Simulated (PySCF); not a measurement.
Choosing a molecule for a target property.

Each SMILES stands for a single optimised conformer of the isolated species (atoms past krypton carry core potentials, spin–orbit coupling is left out); the electronic structure was computed with PySCF and density fitting.

Dipoles, sizes and rotational constants follow the conformer. The torsions of the flexible species, by atom-mapped SMILES:
- `[SiH3:1][NH:2][SiH2:3][C:4]([Cl:5])([Cl:6])[Cl:7]`: Si1–N2–Si3–C4 80°, N2–Si3–C4–Cl5 60°
- `[CH3:1][CH2:2][PH:3][CH:4]1[CH2:5][CH2:6]1`: C1–C2–P3–C4 168°, C2–P3–C4–C5 -64°
- `[CH:1]#[C:2][C:3](=[O:4])[O:5][CH3:6]`: C2–C3–O5–C6 180°
- `[OH:1][c:2]1[cH:3][cH:4][cH:5][o:6]1`: H–O1–C2–C3 179°
- `[CH:1]#[C:2]/[CH:3]=[CH:4]\[NH:5][CH:6]=[O:7]`: C3–C4–N5–C6 -179°, C4–N5–C6–O7 0°

(1) Wanted: static isotropic polarisability above 100 au (PBE0/def2-SVPD) and vertical ionisation energy above 9.4 eV (ΔSCF PBE0/def2-SVPD), at PBE0-D3(BJ)/def2-SVP geometries. Which candidate meets both?
A. `C1C[CH2][GeH2][CH2]1`
B. `Cl[BH2-][N+]#CC`
C. `CCPC1CC1`
D. `Oc1ccco1`
E. `[SiH3]N[SiH2]C(Cl)(Cl)Cl`
F. `C#CC(=O)OC`

(2) Wanted: electronic spatial extent ⟨r²⟩ about the centre of nuclear charge between 500 bohr² and 900 bohr² (PBE0/def2-SVPD) and lowest triplet excitation (Tamm–Dancoff) above 6 eV (TDA PBE0/def2-SVPD), at PBE0-D3(BJ)/def2-SVP geometries. Which candidate meets both?
A. `C1=Cc2ccccc2CC1`
B. `[GeH2]1[CH2]CC[CH2]1`
C. `CC#[N+][BH2-]Cl`
D. `ClC([SiH2]N[SiH3])(Cl)Cl`
E. `CCPC1CC1`
F. `C#CC(=O)OC`
G. `Oc1ccco1`

(3) Wanted: HOMO energy below -7.3 eV (PBE0/def2-SVPD) and HOMO–LUMO gap above 6.2 eV (PBE0/def2-SVPD), at PBE0-D3(BJ)/def2-SVP geometries. Which candidate meets both?
A. `C[N]=[W]([Cl])([Cl])=[N]C`
B. `[SiH3]N[SiH2]C(Cl)(Cl)Cl`
C. `CCPC1CC1`
D. `C#C/C=C\NC=O`
E. `Oc1ccco1`
F. `CC#[N+][BH2-]Cl`

(4) Wanted: lowest singlet excitation between 5.5 eV and 5.9 eV (TDDFT PBE0/def2-SVPD) and smallest rotational constant below 0.7 GHz (PBE0-D3(BJ)/def2-SVP), at PBE0-D3(BJ)/def2-SVP geometries. Which candidate meets both?
A. `CCPC1CC1`
B. `Oc1ccco1`
C. `[SiH3]N[SiH2]C(Cl)(Cl)Cl`
D. `C1C[CH2][GeH2][CH2]1`
E. `C1=CC=C2CCC=CC2=C1`
F. `C#C/C=C\NC=O`

## Answers

(1) E. Computed values:
```csv
species,static isotropic polarisability,vertical ionisation energy
Oc1ccco1,52.1 au,8.18 eV
C#CC(=O)OC,55.0 au,10.56 eV
Cl[BH2-][N+]#CC,65.9 au,9.27 eV
C1C[CH2][GeH2][CH2]1,77.3 au,9.74 eV
CCPC1CC1,86.4 au,8.51 eV
[SiH3]N[SiH2]C(Cl)(Cl)Cl,114.5 au,9.53 eV
```

(2) B. Computed values:
```csv
species,electronic spatial extent ⟨r²⟩ about the centre of nuclear charge,lowest triplet excitation (Tamm–Dancoff)
Oc1ccco1,454 bohr²,3.91 eV
C#CC(=O)OC,598 bohr²,4.46 eV
[GeH2]1[CH2]CC[CH2]1,657 bohr²,6.82 eV
CC#[N+][BH2-]Cl,794 bohr²,4.59 eV
CCPC1CC1,971 bohr²,5.08 eV
C1=Cc2ccccc2CC1,1361 bohr²,3.07 eV
ClC([SiH2]N[SiH3])(Cl)Cl,1990 bohr²,5.30 eV
```

(3) B. Computed values:
| species | HOMO energy | HOMO–LUMO gap |
| --- | --- | --- |
| [SiH3]N[SiH2]C(Cl)(Cl)Cl | -7.88 eV | 6.90 eV |
| C[N]=[W]([Cl])([Cl])=[N]C | -7.48 eV | 5.45 eV |
| CC#[N+][BH2-]Cl | -7.03 eV | 5.93 eV |
| C#C/C=C\NC=O | -6.72 eV | 5.32 eV |
| CCPC1CC1 | -6.56 eV | 7.13 eV |
| Oc1ccco1 | -6.05 eV | 6.47 eV |

(4) C. Computed values:
| species | lowest singlet excitation | smallest rotational constant |
| --- | --- | --- |
| C1=CC=C2CCC=CC2=C1 | 4.68 eV | 0.862 GHz |
| C#C/C=C\NC=O | 4.88 eV | 1.141 GHz |
| Oc1ccco1 | 5.30 eV | 2.686 GHz |
| [SiH3]N[SiH2]C(Cl)(Cl)Cl | 5.71 eV | 0.623 GHz |
| CCPC1CC1 | 6.05 eV | 1.320 GHz |
| C1C[CH2][GeH2][CH2]1 | 7.14 eV | 2.035 GHz |

Wall time of the runs with 10 to 20 atoms in the input: PBE0-D3(BJ)/def2-SVP geometry optimisation (6 runs), 16 s to 9.5 min each; TDDFT PBE0/def2-SVPD (9 runs), 22 s to 11 min each. They ran on one thread of various Arm Neoverse and Intel Xeon processors (where recorded). Each time covers all that its run computed. Some hosts were shared with other jobs.
